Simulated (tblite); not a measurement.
Record of a relaxation.

Compound: C₂H₁₀BF₃Si₃.
Numbering: `[F:1][CH2:2][Si:3]([SiH3:4])([SiH3:5])[CH2:6][B:7]([F:8])[F:9]` (hydrogens: H10, H11 on C2; H12, H13, H14 on Si4; H15, H16, H17 on Si5; H18, H19 on C6)

Computed with GFN2-xTB (tblite), gas phase: L-BFGS steps from a force-field or distance-geometry start until the largest atomic force falls under 0.01 eV/Å. 8 of its 136 geometries are shown.

Step 0: E = -816.6251 eV, largest atomic force 4.215 eV/Å
```
atom  x, y, z in Å  |  force x, y, z in eV/Å
F1     -2.266   -1.860   -0.832    0.090  -0.374  -0.277
C2     -1.036   -1.478   -1.306    0.663   0.172  -0.326
Si3    -0.344   -0.183   -0.131   -0.538   0.118   0.502
Si4    -1.771    1.539   -0.112   -0.945   1.056   0.329
Si5     0.058   -0.993    1.909    0.362  -0.844   0.934
C6      1.306    0.349   -0.824    1.121  -0.044   0.348
B7      2.323    0.780    0.320    2.994   1.738  -2.405
F8      2.445    2.214    0.559   -0.171  -3.464   0.175
F9      3.587    0.045    0.329   -2.899   1.808   0.788
H10    -1.157   -0.981   -2.280   -0.182  -0.744  -0.059
H11    -0.307   -2.310   -1.331   -0.890  -0.111  -0.398
H12    -2.504    1.507   -1.371   -0.255   0.213  -0.080
H13    -2.732    1.460    1.035    0.345   0.137  -0.486
H14    -0.974    2.774   -0.051   -0.251   0.039   0.037
H15     1.350   -1.693    1.810    0.003   0.031   0.318
H16    -0.932   -1.973    2.339   -0.017   0.009   0.224
H17     0.133    0.162    2.804    0.050  -0.115   0.185
H18     1.112    1.178   -1.510    0.380  -0.190   0.121
H19     1.698   -0.527   -1.365    0.141   0.566   0.071
```

Step 19: E = -818.2202 eV, largest atomic force 0.120 eV/Å
```
atom  x, y, z in Å  |  force x, y, z in eV/Å
F1     -2.223   -1.890   -0.864   -0.020   0.009   0.012
C2     -0.987   -1.476   -1.329   -0.007  -0.005   0.025
Si3    -0.299   -0.142   -0.085    0.098   0.066  -0.023
Si4    -1.817    1.653   -0.158    0.019   0.006  -0.018
Si5     0.137   -1.097    2.011    0.008   0.010  -0.001
C6      1.386    0.363   -0.957   -0.101  -0.013   0.033
B7      2.425    0.857    0.074    0.043   0.009  -0.014
F8      2.379    2.052    0.646   -0.039  -0.053   0.005
F9      3.433    0.109    0.497   -0.053   0.030   0.067
H10    -1.161   -1.092   -2.339    0.016   0.026   0.017
H11    -0.383   -2.383   -1.412    0.049   0.007   0.031
H12    -2.638    1.703   -1.374    0.027  -0.017  -0.022
H13    -2.758    1.575    0.961    0.005  -0.026   0.027
H14    -1.142    2.950   -0.063    0.029   0.016  -0.007
H15     1.415   -1.808    2.083    0.037  -0.032  -0.007
H16    -0.892   -2.022    2.483   -0.039  -0.031  -0.045
H17     0.186   -0.004    2.988    0.018   0.018   0.008
H18     1.152    1.157   -1.664   -0.009  -0.097  -0.051
H19     1.777   -0.495   -1.503   -0.080   0.079  -0.037
```

Step 39: E = -818.2441 eV, largest atomic force 0.051 eV/Å
```
atom  x, y, z in Å  |  force x, y, z in eV/Å
F1     -2.204   -1.869   -0.821    0.005  -0.011  -0.001
C2     -0.963   -1.465   -1.282   -0.002   0.005   0.010
Si3    -0.268   -0.114   -0.063   -0.031  -0.001  -0.030
Si4    -1.776    1.684   -0.160    0.026  -0.041   0.014
Si5     0.176   -1.115    2.010   -0.021   0.009  -0.039
C6      1.369    0.370   -1.015    0.015   0.001   0.003
B7      2.361    0.865    0.054    0.022   0.024   0.004
F8      2.263    2.055    0.634    0.007   0.005  -0.005
F9      3.303    0.101    0.587   -0.020   0.025   0.012
H10    -1.125   -1.092   -2.298   -0.001  -0.016   0.016
H11    -0.351   -2.369   -1.342   -0.021   0.008   0.010
H12    -2.569    1.688   -1.395   -0.001   0.024  -0.024
H13    -2.726    1.588    0.950   -0.016   0.003   0.018
H14    -1.120    2.990   -0.067    0.019   0.012  -0.015
H15     1.436   -1.860    2.077    0.000  -0.030  -0.005
H16    -0.908   -2.024    2.388    0.004  -0.040   0.003
H17     0.226   -0.066    3.031    0.018   0.027   0.024
H18     1.119    1.137   -1.743   -0.002   0.006   0.007
H19     1.748   -0.495   -1.553   -0.001  -0.009  -0.002
```

Step 58: E = -818.2549 eV, largest atomic force 0.028 eV/Å
```
atom  x, y, z in Å  |  force x, y, z in eV/Å
F1     -2.221   -1.882   -0.746    0.014   0.000  -0.023
C2     -0.984   -1.506   -1.241    0.012   0.014   0.006
Si3    -0.278   -0.119   -0.071    0.003  -0.017  -0.004
Si4    -1.735    1.716   -0.181    0.000  -0.004   0.006
Si5     0.187   -1.184    1.968    0.003   0.006  -0.005
C6      1.361    0.392   -1.010    0.010   0.003   0.004
B7      2.306    0.951    0.071   -0.014  -0.001  -0.003
F8      2.220    2.189    0.538   -0.006   0.006  -0.010
F9      3.181    0.207    0.732    0.010   0.004  -0.002
H10    -1.153   -1.188   -2.273   -0.007   0.004   0.017
H11    -0.376   -2.416   -1.256   -0.016   0.008  -0.015
H12    -2.507    1.773   -1.429    0.006   0.003  -0.005
H13    -2.704    1.664    0.915   -0.009   0.001   0.006
H14    -1.008    2.985   -0.076   -0.001   0.002  -0.004
H15     1.424   -1.972    1.963   -0.004  -0.001   0.001
H16    -0.899   -2.094    2.344    0.000   0.005   0.000
H17     0.299   -0.172    3.023    0.009  -0.007   0.008
H18     1.107    1.139   -1.759   -0.013  -0.023  -0.007
H19     1.773   -0.475   -1.519    0.002  -0.005   0.027
```

Step 77: E = -818.2654 eV, largest atomic force 0.100 eV/Å
```
atom  x, y, z in Å  |  force x, y, z in eV/Å
F1     -2.249   -1.892   -0.768    0.010   0.030   0.031
C2     -1.014   -1.484   -1.242   -0.003  -0.008  -0.008
Si3    -0.297   -0.133   -0.030    0.021  -0.091  -0.036
Si4    -1.700    1.736   -0.182   -0.017   0.025   0.011
Si5     0.211   -1.256    1.969    0.004   0.002   0.006
C6      1.356    0.336   -0.963   -0.007  -0.006  -0.018
B7      2.244    1.066    0.062    0.018  -0.015  -0.019
F8      2.112    2.349    0.372   -0.011  -0.042  -0.019
F9      3.125    0.432    0.823    0.005   0.031   0.036
H10    -1.190   -1.124   -2.260    0.016   0.018   0.006
H11    -0.404   -2.390   -1.301    0.009   0.011   0.002
H12    -2.424    1.815   -1.458    0.010   0.001  -0.006
H13    -2.712    1.724    0.875   -0.020  -0.007   0.027
H14    -0.927    2.973   -0.050   -0.004   0.026  -0.003
H15     1.407   -2.103    1.882   -0.020   0.008  -0.011
H16    -0.905   -2.124    2.357    0.009   0.010   0.017
H17     0.436   -0.298    3.059   -0.021  -0.013  -0.034
H18     1.101    0.958   -1.817   -0.012   0.010  -0.001
H19     1.820   -0.574   -1.335    0.012   0.009   0.020
```

Step 96: E = -818.2717 eV, largest atomic force 0.031 eV/Å
```
atom  x, y, z in Å  |  force x, y, z in eV/Å
F1     -2.260   -1.862   -0.757   -0.004   0.002  -0.004
C2     -1.029   -1.466   -1.251   -0.003  -0.002  -0.009
Si3    -0.283   -0.151   -0.026   -0.006   0.025  -0.012
Si4    -1.667    1.743   -0.161   -0.004  -0.010   0.004
Si5     0.204   -1.300    1.958    0.011  -0.011   0.005
C6      1.385    0.286   -0.946    0.007   0.007  -0.021
B7      2.212    1.124    0.046   -0.004   0.000  -0.009
F8      2.028    2.425    0.227    0.002  -0.003  -0.008
F9      3.071    0.597    0.906    0.002  -0.005   0.011
H10    -1.218   -1.077   -2.256   -0.010  -0.011  -0.005
H11    -0.434   -2.378   -1.343   -0.002   0.002   0.000
H12    -2.364    1.823   -1.453    0.000   0.008   0.008
H13    -2.699    1.714    0.879   -0.004  -0.015   0.005
H14    -0.921    2.994   -0.004    0.010  -0.014  -0.002
H15     1.370   -2.184    1.828    0.002   0.000   0.010
H16    -0.914   -2.139    2.400    0.001   0.025  -0.015
H17     0.488   -0.339    3.028    0.000  -0.003   0.012
H18     1.137    0.835   -1.852    0.012  -0.022   0.018
H19     1.885   -0.637   -1.232   -0.009   0.026   0.015
```

Step 116: E = -818.2749 eV, largest atomic force 0.016 eV/Å
```
atom  x, y, z in Å  |  force x, y, z in eV/Å
F1     -2.272   -1.833   -0.752    0.012  -0.006  -0.004
C2     -1.042   -1.459   -1.267    0.006   0.003  -0.010
Si3    -0.265   -0.158   -0.045   -0.007   0.002  -0.004
Si4    -1.660    1.728   -0.140    0.004  -0.004   0.006
Si5     0.208   -1.301    1.946   -0.002  -0.007   0.009
C6      1.417    0.261   -0.943    0.002   0.003  -0.006
B7      2.201    1.163    0.030    0.003  -0.004  -0.001
F8      2.019    2.473    0.114    0.008  -0.002  -0.004
F9      3.009    0.689    0.968   -0.010   0.005  -0.009
H10    -1.243   -1.067   -2.267    0.001   0.007  -0.008
H11    -0.464   -2.381   -1.371   -0.003  -0.001   0.016
H12    -2.364    1.852   -1.424    0.003   0.003  -0.003
H13    -2.689    1.650    0.901   -0.004  -0.001   0.006
H14    -0.915    2.972    0.060    0.000   0.004   0.002
H15     1.344   -2.225    1.833    0.001   0.000   0.001
H16    -0.945   -2.094    2.379   -0.002   0.002   0.006
H17     0.519   -0.348    3.016   -0.003  -0.003  -0.002
H18     1.194    0.757   -1.885   -0.001  -0.006   0.004
H19     1.940   -0.667   -1.161   -0.007   0.006   0.001
```

Step 135: E = -818.2763 eV, largest atomic force 0.008 eV/Å
```
atom  x, y, z in Å  |  force x, y, z in eV/Å
F1     -2.267   -1.834   -0.787   -0.002  -0.003  -0.001
C2     -1.029   -1.458   -1.278   -0.002  -0.002  -0.001
Si3    -0.266   -0.162   -0.041    0.001  -0.002  -0.002
Si4    -1.657    1.727   -0.108    0.004  -0.007   0.000
Si5     0.195   -1.314    1.950    0.001   0.003  -0.004
C6      1.417    0.247   -0.941   -0.002  -0.002   0.003
B7      2.190    1.196   -0.005   -0.002   0.003   0.005
F8      2.060    2.515   -0.029    0.000  -0.005  -0.002
F9      2.938    0.765    1.001    0.000   0.002  -0.004
H10    -1.210   -1.065   -2.282   -0.001   0.007   0.000
H11    -0.449   -2.380   -1.372    0.000  -0.003   0.007
H12    -2.344    1.891   -1.397    0.002   0.005   0.004
H13    -2.696    1.623    0.921    0.001   0.002  -0.006
H14    -0.906    2.959    0.139   -0.005   0.002   0.000
H15     1.305   -2.269    1.830   -0.002   0.000   0.002
H16    -0.977   -2.074    2.394    0.005   0.004   0.001
H17     0.538   -0.367    3.014   -0.003  -0.006   0.000
H18     1.199    0.696   -1.907    0.003  -0.001   0.003
H19     1.948   -0.687   -1.110    0.002   0.004  -0.005
```

Task: Summarise the path.

Result: The energy falls by 38.08 kcal/mol from step 0 to step 135; nine tenths of that is first reached at step 9. It falls at every step. The largest force goes from 4.215 to 0.008 eV/Å. Among the bonds B7–F9 changes most, from 1.462 to 1.326 Å; the atoms move by 0.471 Å rms after alignment.

The cost below is that of the whole relaxation. The run took 2.3 s wall on one thread, Arm Neoverse N1 (aarch64), shared host.
